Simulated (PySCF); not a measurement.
The aim was a calculation of C$_{3}$H$_{10}$AlClOSi, singlet, at a GFN2-xTB geometry (such geometries of metal compounds can be far from the true shape) with PySCF with CASSCF(4,6)/STO-3G.

Input for PySCF:
```python
from pyscf import gto, scf, mcscf
import numpy

mol = gto.M(
    atom='''
Al   -1.087746    1.466820   -0.334300
Cl   -0.171544    3.229951    0.049629
H    -2.511946    1.398781   -0.837821
O    -0.342125   -0.005942   -0.123473
Si    0.372540   -1.484308    0.080332
C     0.511014   -1.785153    1.956138
C    -0.748919   -2.775159   -0.758132
C     2.087063   -1.397965   -0.745238
H     0.982289   -2.739742    2.167041
H    -0.467607   -1.788648    2.427852
H     1.101823   -1.010753    2.437014
H    -1.743641   -2.775704   -0.322132
H    -0.341260   -3.775527   -0.653887
H    -0.859013   -2.571882   -1.819419
H     2.700026   -0.619454   -0.300247
H     2.002586   -1.179494   -1.806119
H     2.620164   -2.337903   -0.643543
''',
    basis='sto-3g',
    charge=0,
    spin=0,
    verbose=4,
)

mf = scf.RHF(mol)
mf.kernel()
mc = mcscf.CASSCF(mf, 6, 4)
mc.fix_spin_(ss=0.0)
mc.max_cycle_macro = 1
mc.kernel()
occ = numpy.linalg.eigvalsh(mc.fcisolver.make_rdm1(mc.ci, mc.ncas, mc.nelecas))[::-1]
ss = mc.fcisolver.spin_square(mc.ci, mc.ncas, mc.nelecas)[0]
print('natural occupations', occ.round(4), ' <S^2>', round(ss, 4))
```

It wrote (shortened):

```
CAS (2e+2e, 6o), ncore = 38, nvir = 13
max_cycle_macro = 1
max_cycle_micro = 4
conv_tol = 1e-07
conv_tol_grad = None
orbital rotation max_stepsize = 0.02
orbital rotation threshold for CI restart = 0.01
augmented hessian ah_max_cycle = 30
augmented hessian ah_conv_tol = 1e-12
augmented hessian ah_linear dependence = 1e-14
augmented hessian ah_level shift = 1e-08
augmented hessian ah_start_tol = 2.5
augmented hessian ah_start_cycle = 3
augmented hessian ah_grad_trust_region = 3
kf_trust_region = 3
kf_interval = 4
ci_response_space = 4
ci_grad_trust_region = 3
with_dep4 0
natorb = False
canonicalization = True
sorting_mo_energy = False
ao2mo_level = 2
internal_rotation = False
******** <class 'pyscf.fci.addons.SpinPenaltyFCISolver'> ********
max. cycles = 50
conv_tol = 1e-08
davidson only = True
linear dependence = 1e-12
level shift = 0.001
max iter space = 12
nroots = 1
pspace_size = 400
spin = None
CASCI E = -1171.31613594538  S^2 = 0.0000000
Set conv_tol_grad to 0.000316228
macro iter   1 ( 21 JK    4 micro), CASSCF E = -1171.31844328143  dE = -2.30733606e-03  S^2 = 0.0000000
               |grad[o]|=0.00527  |grad[c]|=0.0561  |ddm|=0.0784  |maxRot[o]|=0.251
1-step CASSCF not converged,   1 macro ( 21 JK   4 micro) steps
CASSCF canonicalization
Density matrix diagonal elements [1.99356312e+00 1.99697509e+00 5.54507421e-03 2.75517527e-03
 1.12937229e-04 1.04860428e-03]
CASSCF energy = -1171.31844328143
CASCI E = -1171.31844328143  E(CI) = -4.87880777807118  S^2 = 0.0000000
natural occupations [1.9971e+00 1.9942e+00 4.9000e-03 2.8000e-03 9.0000e-04 1.0000e-04]  <S^2> 0.0
```

### Question
Why isn't this the intended calculation, and what should change?

### Answer
max_cycle_macro is too small. The run doesn't converge: `1-step CASSCF not converged,   1 macro ( 21 JK   4 micro) steps`. Mend: leave the default.
```diff
 mc.fix_spin_(ss=0.0)
-mc.max_cycle_macro = 1
 mc.kernel()
```
The mended run converges to -1171.34209 Eh.
